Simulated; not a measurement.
`[CH3][AlH][C]1(O)BC1` + H₂ → `OC1BC1` + `[CH3][AlH2]`  (hydrogenolysis of a C–Al bond)

Isolated molecules relaxed with PBE0-D4/def2-TZVP; ΔE leaves out vibrations. CCSD(T)/CBS is the MP2 limit (def2-TZVPP, def2-QZVPP) plus CCSD(T) − MP2 in def2-TZVPP, frozen cores. This one scheme is used for every species. DFT in def2-TZVPP. B3LYP here is the variant with VWN-RPA as its local correlation; programs differ in this. One conformer a species, not always the lowest.

```tsv
level	ΔE (kJ/mol)	difference from CCSD(T)/CBS
r2SCAN-D4	12.3	9.8
B3LYP-D4	-3.8	-6.3
ωB97X-V	-8.6	-11.1
B2PLYP	-9.0	-11.5
PBE	7.5	5.0
r2SCAN	9.7	7.2
PBE0	-4.5	-7.0
B3LYP	-18.1	-20.6
HF/def2-TZVPP	-60.8	-63.3
MP2/def2-TZVPP	7.3	4.8
SCS-MP2/def2-TZVPP	-6.8	-9.3
CCSD(T)/def2-TZVPP	-0.5	-3.0
MP2/def2-QZVPP	9.2	6.7
SCS-MP2/def2-QZVPP	-5.2	-7.7
HF/CBS(def2)	-60.2	-62.7
CCSD/CBS(def2)	-10.5	-13.0
CCSD(T)/CBS	2.5	0
```

Largest T1 diagnostic among the species: 0.014.

From PBE to PBE0 (25 % exact exchange), in def2-TZVPP and without D4, ΔE moves by −12.0 kJ/mol. In def2-TZVPP, CCSD(T) changes the Hartree–Fock value by +60.3 kJ/mol (the triples alone add +13.0 kJ/mol) and MP2 changes it by +68.1 kJ/mol. The D4 term adds +14.3 kJ/mol with B3LYP and +8.0 kJ/mol with PBE0; it sums over pairs of atoms, weighted by their polarisabilities, and B3LYP, whose exchange is more repulsive, gets the larger term.

CCSD(T)/CBS has its own doubt, a few kJ/mol and more with outer-core shells, so smaller differences from it don't rank the levels.

Wall times of runs on species here (2 to 14 atoms): PBE0-D4/def2-TZVPP single point (4 runs), 0.05 to 3 s each on 2 to 4 threads; CCSD(T)/def2-QZVPP single point (2 runs), 0.15 s to 6.2 min each on 2 threads. They ran on Arm Neoverse V1 or Intel Xeon Platinum 8488C (where recorded). Some hosts were shared, so the times are rough. The program was a development build.
